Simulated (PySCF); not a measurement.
Delta-SCF ions had no search for a lower state. Excitations are Tamm–Dancoff values on a coarser integration grid. The basis has no diffuse functions, so Rydberg states are missing or too high.

Cartesian coordinates (Å):
SMILES: C[SiH2][GeH2][SiH2][GeH2][SiH2][GeH2][SiH2][GeH2][CH3]
```xyz
32

C     -6.8108    -1.5541     0.7636
Si    -5.0419    -0.9570     0.4654
Ge    -4.9698     1.3549    -0.1590
Si    -2.7296     2.1215    -0.5231
Ge    -2.6483     4.4143    -1.2138
Si    -0.3967     5.1631    -1.5481
Ge    -0.2853     7.4399    -2.2855
Si     1.9788     8.1927    -2.5076
Ge     2.1088    10.4584    -3.2773
C      3.9758    11.0820    -3.4176
H     -7.4203    -1.4346    -0.1460
H     -7.2855    -0.9758     1.5718
H     -6.8218    -2.6185     1.0486
H     -4.4007    -1.7513    -0.6263
H     -4.2174    -1.1313     1.6997
H     -5.6185     2.2286     0.9426
H     -5.7904     1.5856    -1.4517
H     -1.9399     1.9650     0.7364
H     -2.0813     1.2790    -1.5742
H     -3.3282     5.3019    -0.1447
H     -3.4492     4.5862    -2.5259
H      0.3573     5.0257    -0.2648
H      0.2656     4.2884    -2.5630
H     -1.0322     8.3435    -1.2760
H     -1.0153     7.5740    -3.6428
H      2.6930     7.2903    -3.4630
H      2.6543     8.0686    -1.1788
H      1.3301    11.3704    -2.2993
H      1.4208    10.5639    -4.6594
H      4.4673    11.0305    -2.4350
H      4.5343    10.4518    -4.1250
H      4.0023    12.1229    -3.7729
```
Charge 0, multiplicity 1.

Question: Estimate the HOMO, T1 excitation (TDA), vertical ionisation energy (Delta-SCF), S1 oscillator strength, S1–T1 gap (TDA), total energy, S1 excitation (TDA) and dipole moment that ωB97X-D3(BJ)/def2-TZVP // B3LYP-D3(BJ)/def2-SVP (PySCF) returns for this input.

Answer: 
```json
{
 "HOMO": "-8.93 eV",
 "T1 excitation (TDA)": "5.05 eV",
 "vertical ionisation energy (Delta-SCF)": "8.55 eV",
 "S1 oscillator strength": "3.04",
 "S1–T1 gap (TDA)": "0.70 eV",
 "total_energy": "-9555.5837 Ha",
 "S1 excitation (TDA)": "5.75 eV",
 "dipole_moment": "0.45 D"
}
```
